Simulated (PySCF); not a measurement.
Nuclear quadrupole coupling in `C#C[C@@H]1COC[C@@H](F)[SiH2]1`

Compound: C₆H₉FOSi.
Geometry (PBE0-D3(BJ)/def2-SVP, Å), atoms numbered from 1 in this order:
```xyz
18
C6H9FOSi angstrom
C      3.359   -0.754    0.811
C      2.225   -0.745    0.381
C      0.865   -0.687   -0.114
C      0.656    0.438   -1.154
O     -0.635    0.437   -1.689
C     -1.644    0.927   -0.851
C     -1.972    0.024    0.326
F     -2.523   -1.160   -0.147
Si    -0.385   -0.414    1.291
H      4.363   -0.774    1.190
H      0.598   -1.640   -0.605
H      0.898    1.419   -0.694
H      1.349    0.291   -1.996
H     -2.542    1.031   -1.482
H     -1.385    1.934   -0.461
H     -2.725    0.531    0.957
H     -0.572   -1.615    2.149
H      0.044    0.766    2.103
```

Field gradients from the PBE0/pcSseg-1 density (PySCF, non-relativistic), principal values in atomic units, ordered |Vxx| ≤ |Vyy| ≤ |Vzz|:

| atom | Vxx | Vyy | Vzz |
| --- | --- | --- | --- |
| O5 | -0.1101 | -1.9052 | 2.0153 |

Task: Find the asymmetry η = (Vxx − Vyy)/Vzz and the couplings χ = eQV/h (234.96 MHz × Q in barn × V in au), with Q(17O) = −0.0256 b.

Result: 
```csv
atom,environment,nucleus,η,χzz (MHz),χxx (MHz),χyy (MHz)
O5,cyclic ether oxygen,17O,0.89,-12.12,0.66,11.46
```

Task: What is Vzz at O5 in SI units (1 au = 9.71736 × 10²¹ V/m²)?

Result: 2.0153 au = 19.583 × 10²¹ V/m².

Task: What couplings would deuterons (Q(2H) = 0.00286 b) have in place of the hydrogens, at this geometry?

Result: 
```tsv
atom	bonded to	bond length (Å)	Vzz (au)	η	χzz (kHz)
H10	C1	1.074	0.3446	0.01	232
H11	C3	1.105	0.2808	0.03	189
H12	C4	1.110	0.2638	0.06	177
H13	C4	1.100	0.2803	0.05	188
H14	C6	1.101	0.2791	0.07	188
H15	C6	1.111	0.2634	0.07	177
H16	C7	1.105	0.2745	0.09	184
H17	Si9	1.489	0.1430	0.01	96
H18	Si9	1.494	0.1400	0.00	94
```

Isolated species at its PBE0-D3(BJ)/def2-SVP geometry (one conformer only). With a basis this small, the couplings can be 20 % off.

These values come from a run that also computed NMR shieldings. On one thread, Arm Neoverse N1 (aarch64), no GPU, on a shared host, this took 85 s wall (with the writing of density and orbital grids) and 0.96 GiB of memory at its peak.
